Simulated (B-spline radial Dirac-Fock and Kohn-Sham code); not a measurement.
# X-ray lines that fill the M3 vacancy in Ac³⁺

System: the Ac³⁺ ion, configuration [Xe] 4f14 5d10 6s2 6p6, inside a Watson sphere of charge -3 and radius 2.4 Å (a model of the Madelung potential; inside it an electron's potential energy is raised by 18.0 eV).

Calculated with a B-spline atomic structure program, using independent-particle rates on relativistic LDA orbitals of the hole state (multipoles up to L = 3, Coulomb Auger matrix elements, transition energies from Dirac-Fock).

```
      line  multipole  energy (eV)  rate (s⁻¹)  share (%)
     M3-M4         E1        550.9    2.29e+11      0.133
     M3-M5         E1        701.4    4.52e+12       2.62
     M3-N1         E1       2646.5    2.60e+13       15.1
     M3-N2         E2       2801.4    8.42e+10     0.0489
     M3-N3         E2       2992.7    7.08e+10     0.0411
     M3-N4         E1       3241.8    1.28e+13       7.41
Mγ (M3-N5)         E1       3277.3    9.67e+13       56.2
     M3-N6         E2       3606.0    2.14e+11      0.124
     M3-N7         E2       3614.6    1.27e+12      0.737
     M3-O1         E1       3644.1    6.42e+12       3.73
     M3-O4         E1       3838.6    2.58e+12       1.50
     M3-O5         E1       3844.8    1.99e+13       11.6
     M3-P1         E1       3882.9    1.34e+12      0.777
```

The listed lines hold 100.0 % of the radiative rate. The radiative width is 0.113 eV in the length form and 0.113 eV in the velocity form; the two differ because the transition energies are not eigenvalue differences of the potential that gave the orbitals.
